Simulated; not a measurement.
F+, configuration [He] 2s2 2p4. Calculated with a radial shooting solver on a logarithmic mesh with Libxc functionals: scalar-relativistic Kohn-Sham, BLYP, spin-polarised, spherical densities, finite nucleus; open shells are filled with parallel spins first; Fermi nuclear charge, rms radius 2.8976 fm.

Unscreened Slater integrals over Kohn-Sham orbitals (cm^-1). They are taken over the spin-up orbitals.

\begin{tabular}{lr}
integral & value \\ \hline
F0(2p,2p) & 210330 \\
F2(2p,2p) & 94853 \\
F0(2p,2s) & 208870 \\
G1(2p,2s) & 126360 \\
F0(2p,1s) & 301880 \\
G1(2p,1s) & 34751 \\
F0(2s,2s) & 209150 \\
F0(2s,1s) & 297180 \\
G0(2s,1s) & 22465 \\
F0(1s,1s) & 1172100 \\
\end{tabular}

Derived for the open shells (J is the average intra-shell exchange parameter used in DFT+U). 2p: J = F2/5 = 18970 cm^-1; in LS coupling 1D lies 6 F2/25 = 22760 cm^-1 above 3P.

Time and hardware: the run behind this needed 0.2 s of wall time on one thread (processor not recorded).
